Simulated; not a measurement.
Ideal-gas functions of C$_{2}$H$_{4}$BrNO, SMILES `N=C(Br)CO` at 600 K and 1 bar, from a frequency run at PBE0-D4/def2-TZVP.

Molar mass 137.96 g/mol, point group Cs (symmetry number 1), electronic degeneracy 1, moments of inertia 57.722, 317.133, 371.721 u Å². Harmonic wavenumbers (cm⁻¹, unscaled): 112, 224, 299, 335, 379, 462, 765, 852, 943, 1024, 1139, 1181, 1257, 1317, 1446, 1477, 1774, 3021, 3046, 3560, 3741.

Use S(trans) = R[1.5 ln M + 2.5 ln T − 1.1517]; rotational temperatures θ = 24.2544 K / I; S(rot) = R[ln(√π/σ · √(T³/θAθBθC)) + 1.5]; for each mode x = 1.438777 ν̃/T, S = R[x/(eˣ − 1) − ln(1 − e⁻ˣ)] and H = RT x/(eˣ − 1); 1 cm⁻¹ = 0.0119627 kJ/mol; R = 8.31446 J/(mol·K).

Question: By hand: the entropy, in J/(mol·K).

Answer: Translation 184.8. Rotation: θ = 0.4202, 0.0765, 0.0652 K, giving 122.7. Vibration, mode by mode: 19.27, 13.58, 11.26, 10.36, 9.39, 7.88, 4.35, 3.68, 3.10, 2.66, 2.14, 1.98, 1.71, 1.53, 1.19, 1.12, 0.63, 0.05, 0.05, 0.02, 0.01, in all 95.9. Electronic 0.0. Sum 403.4 J/(mol·K).

Question: By hand: H − E and G − E in kJ/mol, counted from the electronic energy.

Answer: Zero-point energy ½ × 28354 × 0.0119627 = 169.6; thermal vibration 31.0; translation, rotation and pV give 4 RT = 20.0. H − E = 220.6 kJ/mol, and G − E = 220.6 − 600 × 403.4/1000 = -21.4 kJ/mol.

Vibration gives 24 % of the entropy, 19.3 J/(mol·K) of it from the mode under 150 cm⁻¹: soft modes count most, and the harmonic formula is weakest for them. The sum counts one conformer and one mirror image; others add a mixing term.

Wall-clock times of runs on this molecule (9 atoms): PBE0-D4/def2-TZVP relaxation, 28 s; PBE0-D4/def2-TZVP vibrational analysis, 2.5 min. They ran on 4 threads of Arm Neoverse V1. The hosts were shared, so the times are rough. The program was a development build.
